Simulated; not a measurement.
`C[SiH2]O[SiH3]` + `[OH][GeH3]` → `C[SiH2][O][GeH3]` + `O[SiH3]` at 400 K and 1 bar (ligand exchange at the Si–O bond).

Isolated molecules relaxed with PBE0-D4/def2-TZVP; ΔE leaves out vibrations. CCSD(T)/CBS adds triple-zeta CCSD(T) − MP2 to the extrapolated MP2 energy (def2 sets, frozen cores). This one scheme is used for every species. For Ge outer-core shells are correlated without core-valence functions, which leaves a few kJ/mol of doubt a bond. Scalar relativity is left out up to krypton. One conformer a species, not always the lowest.

| species | CCSD(T)/CBS energy (Eh) | H − E (kJ/mol) | S (J/(mol·K)) |
| --- | --- | --- | --- |
| `C[SiH2]O[SiH3]` | -696.28988 | 255.0 | 409.0 |
| `[OH][GeH3]` | -2153.69723 | 116.2 | 291.7 |
| `C[SiH2][O][GeH3]` | -2483.29571 | 250.8 | 419.2 |
| `O[SiH3]` | -366.69042 | 120.0 | 276.4 |

H − E and S are ideal-gas, rigid-rotor, harmonic terms from PBE0-D4/def2-TZVP, for one conformer and one mirror image of each species. 1 Eh = 2625.50 kJ/mol, R = 8.31446 J/(mol·K).

Task: By hand: ΔE, ΔH, ΔS and ΔG.

Result: ΔE = (-2483.29571) + (-366.69042) − (-696.28988) − (-2153.69723) = 0.00098 Eh = 2.6 kJ/mol. Δ(H − E) = 250.8 + 120.0 − 255.0 − 116.2 = -0.4, so ΔH = 2.2 kJ/mol. ΔS = 419.2 + 276.4 − 409.0 − 291.7 = -5.1 J/(mol·K). ΔG = 2.2 − 400 × (-5.1)/1000 = 4.2 kJ/mol.

Task: By hand: the equilibrium constant, and the temperature at which ΔG would vanish if ΔH and ΔS stayed fixed.

Result: log₁₀ K = −ΔG/(RT ln 10) = -0.5. ΔH and −TΔS have one sign here, so there is no such temperature. One of them is within its doubt of zero, so this could turn.

TΔS isn't small against ΔH here. The sign of ΔG lies within the doubt. A doubt of 5 kJ/mol in ΔE shifts log₁₀ K by 0.7 here. Other conformers and mirror images would add mixing entropy, several J/(mol·K) or more a flexible species. Modes under 60 cm⁻¹, often nearly free rotors, make the harmonic entropy too high. These are equilibria of isolated gas molecules and say nothing of rates. Largest T1 diagnostic: 0.011 (customary marks: 0.02 for closed shells, 0.045 for open ones).

Wall times of runs on species here (6 to 12 atoms): PBE0-D4/def2-TZVP relaxation (4 runs), 2.2 to 47 s each; PBE0-D4/def2-TZVP vibrational analysis (4 runs), 11 s to 6.1 min each. They ran on 2 to 4 threads of Arm Neoverse V2 or Intel Xeon 6975P-C (where recorded). Some hosts were shared with other jobs. The program was a development build.
